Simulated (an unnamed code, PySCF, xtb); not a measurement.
Reaction 2 R1 + R2 + R3 + 2 R4 → 5 P1 + P2, each structure at its B3LYP-D3(BJ)/def2-SVP stationary point, reached from a drawn start (curvature not checked).
R1, CH4 (SMILES C) (charge 0, multiplicity 1):
```xyz
5

C      0.000     0.000     0.000
H      0.635     0.635     0.635
H     -0.635    -0.635     0.635
H      0.635    -0.635    -0.635
H     -0.635     0.635    -0.635
```
P1, H2 (SMILES [H][H]) (charge 0, multiplicity 1):
```tsv
atom	x (Å)	y (Å)	z (Å)
H	0.0000	0.0000	0.3804
H	0.0000	0.0000	-0.3804
```
R2: H2O (SMILES O), charge 0, multiplicity 1.
R3: HCl (SMILES Cl), charge 0, multiplicity 1.
R4: SiH4 (SMILES [SiH4]), charge 0, multiplicity 1.
P2, C2H9ClOSi2 (SMILES C[Si](C)(Cl)O[SiH3]) (charge 0, multiplicity 1, Z-matrix in Å and degrees):
```
Si
O 1 1.6574
Si 2 1.6661 1 142.25
H 3 1.4877 2 107.47 1 179.84
H 3 1.4905 4 109.44 2 120.15
H 3 1.4905 4 109.40 5 119.74
C 1 1.8629 2 109.60 3 117.23
H 7 1.1009 1 110.57 2 -58.94
H 7 1.1013 8 108.28 1 121.74
H 7 1.1023 8 108.31 9 117.40
C 1 1.8629 2 109.62 3 -117.16
H 11 1.1009 1 110.59 2 58.98
H 11 1.1014 12 108.27 1 -121.73
H 11 1.1023 12 108.32 13 -117.39
Cl 1 2.0997 2 106.99 3 0.04
```

P less R. No zero-point or thermal terms. One arrangement of each flexible species, with no search for the lowest.

Frozen-core correlation throughout.

Codes used: the unnamed code with Gaussian orbitals; PySCF for the D3/D4 terms; xtb for the GFN methods. Each number belongs to the level named beside it.

| level | reaction energy (kJ/mol) |
|---|---|
| GFN1-xTB | -91.7 |
| GFN2-xTB | -2.4 |
| HF/cc-pV(Q+d)Z | -139.8 |
| PBE/def2-TZVPP | -171.2 |
| BLYP-D3(BJ)/def2-TZVPP | -207.2 |
| wB97X-V/def2-TZVPP | -197.6 |
| SCS-MP2/cc-pV(T+d)Z | -209.3 |
| CCSD/cc-pV(D+d)Z | (withheld) |
| CCSD(T)/cc-pV(D+d)Z | (withheld) |

Problem. Complete the blanks.

Solution. 
- CCSD/cc-pV(D+d)Z, reaction energy (kJ/mol): -121.0
- CCSD(T)/cc-pV(D+d)Z, reaction energy (kJ/mol): -132.2
